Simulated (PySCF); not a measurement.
# Vertical excitation energies

Compound: C7H15B.
SMILES: `BC/C(C)=C(\C)CC`

Theory: TDDFT wB97X-D/def2-SVPD, vertical, gas phase, core orbitals frozen in the response (PySCF). One conformer (not necessarily the lowest) at the PBE0-D3(BJ)/def2-SVP geometry, without solvent, vibrations or thermal averaging. Torsions of this conformer, `[BH2:1][CH2:2]/[C:3]([CH3:4])=[C:5](\[CH3:6])[CH2:7][CH3:8]`: B1–C2–C3–C4 103°, C3–C5–C7–C8 -99°.

Problem. List the vertical singlet excitations with oscillator strengths and describe the spectrum.

Solution. 

| state | E (eV) | λ (nm) | f | main configurations (H = HOMO, L = LUMO) |
| --- | --- | --- | --- | --- |
| S1 | 6.11 | 203.0 | 0.293 | H→L (90%) |
| S2 | 6.84 | 181.3 | 0.039 | H-1→L (85%) |
| S3 | 7.12 | 174.3 | 0.025 | H-2→L (80%) |
| S4 | 7.18 | 172.7 | 0.0004 | H→L+1 (72%) |
| S5 | 7.46 | 166.2 | 0.078 | H→L+2 (61%), H→L+1 (10%) |
| S6 | 7.91 | 156.8 | 0.015 | H→L+3 (82%) |
| S7 | 7.97 | 155.6 | 0.022 | H→L+4 (75%) |
| S8 | 8.19 | 151.4 | 0.046 | H-3→L (54%), H-4→L (32%) |
| S9 | 8.24 | 150.5 | 0.016 | H→L+5 (37%), H-4→L (11%) |
| S10 | 8.28 | 149.8 | 0.011 | H-4→L (39%), H-3→L (23%), H→L+5 (11%) |

Triplets (Tamm–Dancoff): T1 4.17 eV, H→L (90%); T2 6.25 eV, H-1→L (86%); T3 6.77 eV, H→L+2 (41%), H→L+5 (13%), H→L+6 (12%); T4 6.80 eV, H-2→L (85%).

The lowest singlet lies at 6.11 eV (203 nm, ultraviolet) and is strong; its leading configuration is HOMO→LUMO (90%). The lowest level is also the most intense of those listed (f = 0.293). Löwdin shares by element: HOMO carbon 56% or more, boron 17% (atoms not listed hold the other 27%); LUMO carbon 50% or more, boron 13% (atoms not listed hold the other 37%). Of the 10 states listed, 9 reach f = 0.01 and 1 stays under 0.0005. The listed states span 2.17 eV, and the widest gap between neighbours is 0.73 eV (S1 to S2). Orbital energies (eV): HOMO-3 -11.46, HOMO-2 -10.39, HOMO-1 -10.15, HOMO -8.71, LUMO 1.46, LUMO+1 2.24, LUMO+2 2.64. All these states lie below the vertical ionisation energy of 8.72 eV (ΔSCF). The window holds the lowest 10 singlets.

Time and hardware: the TDDFT wB97X-D/def2-SVPD run behind this (23 atoms in its input) took 4 min of wall time on one thread of Intel Xeon at 2.7 GHz, with a peak memory of 1.3 GiB. The host was shared, so the time is rough.
